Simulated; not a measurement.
Results of a calculation; reference values are marked as such.
At IV, configuration [Hg] 6p1.5 5f0.5 (fractional occupations, a model configuration). Level of theory: scalar-relativistic Kohn-Sham, SOGGA, spin-polarised, spherical densities, point nucleus; open shells are filled with parallel spins first (spin-orbit coupling, left out, can overturn this in heavy ions) (a radial shooting solver on a logarithmic mesh with Libxc functionals).

Radial electron density D(r) = 4 pi r^2 rho(r):

r (bohr),D(r) (e/bohr),spin D(r)
0.001093,16.79,-0.0000805
0.001493,25.55,-0.000116
0.002039,37.90,-0.000156
0.002786,54.31,-0.000180
0.003776,73.72,-0.000134
0.005158,94.80,0.000123
0.007047,112.3,0.000904
0.009627,120.0,0.00281
0.01305,115.6,0.00660
0.01782,106.8,0.0132
0.02435,111.9,0.0211
0.033,138.7,0.0241
0.04509,162.5,0.0137
0.06159,148.3,-0.00408
0.08415,127.9,0.00560
0.114,147.5,0.0409
0.1558,142.2,0.0267
0.2128,93.88,0.0211
0.2908,100.2,0.0947
0.3941,94.65,0.0233
0.5384,47.62,0.0707
0.7355,30.39,0.211
1.005,22.11,0.0287
1.362,10.63,0.408
1.86,4.382,1.11
2.542,1.580,0.884
3.445,0.3672,0.296
4.706,0.05567,0.0537
6.429,0.006184,0.00617
8.783,0.0002503,0.000250

D(r) has 4 maxima, at r = 0.00994, 0.0473, 0.132, 0.333 bohr, and minima at 0.0195, 0.0841, 0.236 bohr, inside which lie 1.86, 10.97, 30.03 electrons.

Run time: the run behind this took 0.36 s on one thread of Arm Neoverse V2. The host was shared with other jobs.
